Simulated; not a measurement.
# Cost against result

Saddle point of CH$_{5}$AlOS, closed shell (CH₅AlOS ([CH3][O][AlH][SH]) → CH₃AlO ([CH2]1[O][AlH]1) + H₂S (still joined by a long Al–S bond); bonds formed: Al1–C4, S2–H5; bonds broken: C4–H5; bonds weakened to dative contacts: Al1–S2), PBE0-D4/def2-TZVP structure:

```tsv
atom	x (Å)	y (Å)	z (Å)
Al1	-0.4099	-0.9319	0.1312
S2	0.9632	-0.3219	-1.7577
O3	-1.6414	0.2701	0.0270
C4	-0.5474	0.9047	0.7479
H5	0.8384	0.4720	-0.5409
H6	-0.2765	-2.4294	0.5788
H7	2.0995	-0.8778	-1.3006
H8	-0.7660	1.0507	1.8104
H9	-0.2600	1.8634	0.3039
```

Barriers are electronic and count from the start structure reached by relaxing down the imaginary mode.

Computed with an electronic-structure code (basis: as named in each row); correlated methods freeze the cores. B3LYP uses VWN-RPA correlation. Extrapolation: Hartree–Fock as exp(−7.88 √X), correlation as X^−2.97.

Times are rough, for one single point on 4 threads of a shared host (Arm Neoverse V2).

The estimate by CCSD(T) at an estimated basis limit (MP2 extrapolated from triple and quadruple zeta, plus CCSD(T) − MP2 in triple zeta) is 75.02 kcal/mol.

```json
{"method": "HF", "basis": "STO-3G", "time (s)": "under 1", "barrier (kcal/mol)": "107.91", "method less estimate": "32.89"}
{"method": "PBE-D4", "basis": "STO-3G", "time (s)": "under 1", "barrier (kcal/mol)": "67.11", "method less estimate": "-7.90"}
{"method": "SPW92", "basis": "def2-SVP", "time (s)": "under 1", "barrier (kcal/mol)": "61.68", "method less estimate": "-13.34"}
{"method": "B3LYP-D4", "basis": "6-31G", "time (s)": "under 1", "barrier (kcal/mol)": "87.87", "method less estimate": "12.85"}
{"method": "PBE-D4", "basis": "def2-SVP", "time (s)": "under 1", "barrier (kcal/mol)": "65.44", "method less estimate": "-9.58"}
{"method": "PBE0-D4", "basis": "def2-SVP", "time (s)": "under 1", "barrier (kcal/mol)": "72.21", "method less estimate": "-2.81"}
{"method": "SPW92", "basis": "def2-TZVPP", "time (s)": "under 1", "barrier (kcal/mol)": "60.65", "method less estimate": "-14.37"}
{"method": "PBE-D4", "basis": "def2-TZVPP", "time (s)": "1", "barrier (kcal/mol)": "64.26", "method less estimate": "-10.76"}
{"method": "BLYP-D4", "basis": "def2-TZVPP", "time (s)": "1", "barrier (kcal/mol)": "69.21", "method less estimate": "-5.80"}
{"method": "CCSD(T)", "basis": "def2-SVP", "time (s)": "2", "barrier (kcal/mol)": "78.11", "method less estimate": "3.10"}
{"method": "B3LYP-D4", "basis": "def2-TZVPP", "time (s)": "2", "barrier (kcal/mol)": "74.05", "method less estimate": "-0.97"}
{"method": "BHLYP-D4", "basis": "def2-TZVPP", "time (s)": "2", "barrier (kcal/mol)": "81.31", "method less estimate": "6.29"}
{"method": "PBE0-D4", "basis": "def2-TZVPP", "time (s)": "2", "barrier (kcal/mol)": "70.53", "method less estimate": "-4.49"}
{"method": "CAM-B3LYP-D4", "basis": "def2-TZVPP", "time (s)": "2", "barrier (kcal/mol)": "76.68", "method less estimate": "1.67"}
{"method": "r2SCAN-D4", "basis": "def2-TZVPP", "time (s)": "3", "barrier (kcal/mol)": "68.78", "method less estimate": "-6.24"}
{"method": "wB97M-V", "basis": "def2-SVP", "time (s)": "3", "barrier (kcal/mol)": "75.16", "method less estimate": "0.14"}
{"method": "PBE-QIDH", "basis": "def2-TZVPP", "time (s)": "3", "barrier (kcal/mol)": "74.86", "method less estimate": "-0.16"}
{"method": "RPA on PBE", "basis": "def2-TZVPP", "time (s)": "3", "barrier (kcal/mol)": "73.81", "method less estimate": "-1.21"}
{"method": "r2SCAN0-D4", "basis": "def2-TZVPP", "time (s)": "3", "barrier (kcal/mol)": "73.35", "method less estimate": "-1.66"}
{"method": "B2PLYP", "basis": "def2-TZVPP", "time (s)": "4", "barrier (kcal/mol)": "75.51", "method less estimate": "0.49"}
{"method": "wB97X-V", "basis": "def2-TZVPP", "time (s)": "5", "barrier (kcal/mol)": "75.42", "method less estimate": "0.40"}
{"method": "wB97M-V", "basis": "def2-TZVPP", "time (s)": "6", "barrier (kcal/mol)": "74.17", "method less estimate": "-0.84"}
{"method": "B97M-V", "basis": "def2-TZVPP", "time (s)": "6", "barrier (kcal/mol)": "72.26", "method less estimate": "-2.76"}
{"method": "MP2", "basis": "def2-QZVPP", "time (s)": "12", "barrier (kcal/mol)": "74.61", "method less estimate": "-0.41"}
{"method": "CCSD(T)", "basis": "def2-TZVPP", "time (s)": "43", "barrier (kcal/mol)": "75.35", "method less estimate": "0.33"}
```

All methods are single points on the PBE0-D4 structures.

The T1 diagnostic stays at or below 0.016.

Labels in which every atom is bracketed show which atoms are joined, not bond orders.
